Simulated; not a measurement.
Saddle point of C2H8OSi, closed shell (CH₄Si ([CH3][SiH]) + CH₄O ([CH3][OH]) → C₂H₈OSi (CO[SiH2]C); bonds formed: Si1–H3; dative contacts that become bonds: Si1–O4; bonds broken: H3–O4), PBE0-D4/def2-TZVP structure:

```json
{"atom": "Si1", "x (Å)": "0.9620", "y (Å)": "-0.4189", "z (Å)": "0.3284"}
{"atom": "C2", "x (Å)": "1.6268", "y (Å)": "1.3339", "z (Å)": "0.2315"}
{"atom": "H3", "x (Å)": "0.3633", "y (Å)": "-1.2811", "z (Å)": "-0.9360"}
{"atom": "O4", "x (Å)": "-0.5059", "y (Å)": "-0.4002", "z (Å)": "-0.8594"}
{"atom": "C5", "x (Å)": "-1.7527", "y (Å)": "-0.8693", "z (Å)": "-0.3680"}
{"atom": "H6", "x (Å)": "0.2420", "y (Å)": "-0.4808", "z (Å)": "1.6492"}
{"atom": "H7", "x (Å)": "2.3919", "y (Å)": "1.4812", "z (Å)": "1.0002"}
{"atom": "H8", "x (Å)": "2.0800", "y (Å)": "1.5399", "z (Å)": "-0.7393"}
{"atom": "H9", "x (Å)": "0.8252", "y (Å)": "2.0567", "z (Å)": "0.4105"}
{"atom": "H10", "x (Å)": "-1.6402", "y (Å)": "-1.8362", "z (Å)": "0.1356"}
{"atom": "H11", "x (Å)": "-2.1473", "y (Å)": "-0.1469", "z (Å)": "0.3513"}
{"atom": "H12", "x (Å)": "-2.4451", "y (Å)": "-0.9783", "z (Å)": "-1.2041"}
```

Energies are electronic, without zero-point energy. Barriers and step energies count from the start structure reached by relaxing down the imaginary mode; all methods use the PBE0-D4 structures, on which another method's saddle can fall below an end. Computed with an electronic-structure code (basis: def2-TZVPP, with def2-QZVPP for the basis limit); correlated methods freeze the cores. B3LYP uses VWN-RPA correlation. Extrapolation: Hartree–Fock as exp(−7.88 √X), correlation as X^−2.97.

| method | barrier (eV) | step energy (eV) |
| --- | --- | --- |
| SPW92 | 0.422 | -2.453 |
| PBE-D4 | 0.545 | -2.454 |
| BLYP-D4 | ? | -2.487 |
| r2SCAN-D4 | 0.580 | -2.715 |
| B97M-V | 0.755 | -2.625 |
| PBE0-D4 | 0.744 | -2.587 |
| B3LYP-D4 | 0.795 | -2.604 |
| r2SCAN0-D4 | 0.760 | -2.753 |
| BHLYP-D4 | 1.029 | -2.750 |
| CAM-B3LYP-D4 | 0.848 | -2.689 |
| wB97X-V | 0.854 | -2.703 |
| wB97M-V | ? | -2.558 |
| B2PLYP | 0.782 | -2.688 |
| PBE-QIDH | 0.825 | -2.733 |
| RPA on PBE | 0.845 | -2.544 |
| HF | ? | -2.915 |
| MP2 | 0.763 | -2.742 |
| CCSD | 0.994 | -2.651 |
| CCSD(T) | 0.875 | -2.612 |

Fill in the withheld barriers. (Judge from chemistry; the value comes from the calculation.)

The calculation gives: BLYP-D4 0.650; wB97M-V 0.892; HF 1.422 eV. Each is the energy of the saddle less that of the start structure, by the same method.

For comparison, the barrier by CCSD(T) at an estimated basis limit (MP2 extrapolated from triple and quadruple zeta, plus CCSD(T) − MP2 in triple zeta) is 0.849 eV.

The T1 diagnostic stays at or below 0.014. The restricted Hartree–Fock reference is unstable towards an unrestricted one at one or more of these structures.

Losses and insertions of silylenes and their heavier kin drive the gas-phase chemistry of silicon and germanium vapour deposition.

Labels in which every atom is bracketed show which atoms are joined, not bond orders.

For scale, one of the runs: CCSD(T)/def2-TZVPP, 247 basis functions (an equivalent command: `dft run in.yaml --threads 4`). The run took 96 s on 4 CPU threads (shared host), with 5.1 GiB of host memory at its peak.
